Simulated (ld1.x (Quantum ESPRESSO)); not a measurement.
# strontium TM: all-electron and pseudo phase curves

Sr (Z = 38), norm-conserving Troullier–Martins (Kleinman–Bylander form), made with ld1.x (Quantum ESPRESSO) 7.5 (PBEsol, fully relativistic). Core [Kr], reference 4d0 5s2 5p0. Waves: 5s (bound): rc 3.30 bohr; 4d (bound, empty): rc 2.35 bohr; 5p (bound, empty): rc 3.20 bohr. Local part: the p channel. Core correction: Bessel-smoothed model core inside 1.65 bohr.

Open shells are filled in proportion to 2j + 1 (rel_dist='average').

The phase is arctan(r·u′/u) with u = r·R(r), unwrapped; energies in Ry, scanned from -2 to 5 Ry. A pole is an energy at which the radial function vanishes at the test radius. The pseudo phase is shifted by a multiple of π to meet the all-electron one at the reference energy, and phase errors are pseudo minus all-electron; the curves can meet again beyond the range given. Levels narrower than the energy grid can be missing from the lists of poles.

| channel | radius (bohr) | reference energy (Ry) | poles, all-electron | poles, pseudo | unbroken range about the reference energy with phases within 0.05 rad | phase error 1 Ry above the reference energy (rad) |
| --- | --- | --- | --- | --- | --- | --- |
| s | 3.60 | -0.26 | 1.05 | 1.09, 4.93 | below 2.6 | +0.005 |
| p1/2 | 3.60 | -0.10 | -1.70, 1.77 | 0.69, 3.24 | -1.5 to 0.2 | -0.570 |
| p3/2 | 3.60 | -0.09 | -1.61, 1.84 | 0.69, 3.24 | -1.3 to 0.1 | -0.604 |
| d3/2 | 3.60 | -0.10 | 0.27, 3.32 | 0.31 | below 0.5 | +0.116 |
| d5/2 | 3.60 | -0.09 | 0.28, 3.34 | 0.32 | below 0.6 | +0.113 |

Note: ghost state, extra bound levels that the all-electron valence spectrum of the same l lacks: s at -44.7 eV. A true bound ghost makes a file unfit for plane-wave use.

Phases in the d5/2 channel:

```json
{"E (Ry)": "-2.00", "all-electron": "1.370", "pseudo": "1.373"}
{"E (Ry)": "-1.52", "all-electron": "1.337", "pseudo": "1.341"}
{"E (Ry)": "-1.04", "all-electron": "1.279", "pseudo": "1.286"}
{"E (Ry)": "-0.56", "all-electron": "1.125", "pseudo": "1.137"}
{"E (Ry)": "-0.08", "all-electron": "-0.651", "pseudo": "-0.651"}
{"E (Ry)": "0.40", "all-electron": "-1.645", "pseudo": "-1.611"}
{"E (Ry)": "0.88", "all-electron": "-1.873", "pseudo": "-1.768"}
{"E (Ry)": "1.36", "all-electron": "-2.452", "pseudo": "-1.930"}
{"E (Ry)": "1.84", "all-electron": "-4.132", "pseudo": "-2.327"}
{"E (Ry)": "2.32", "all-electron": "-4.518", "pseudo": "-3.635"}
{"E (Ry)": "2.80", "all-electron": "-4.638", "pseudo": "-4.321"}
{"E (Ry)": "3.28", "all-electron": "-4.706", "pseudo": "-4.513"}
{"E (Ry)": "3.76", "all-electron": "-4.759", "pseudo": "-4.601"}
{"E (Ry)": "4.24", "all-electron": "-4.816", "pseudo": "-4.654"}
{"E (Ry)": "4.72", "all-electron": "-4.904", "pseudo": "-4.692"}
```

Timing: the run behind this took 1.4 s of wall time on one thread (processor not recorded).
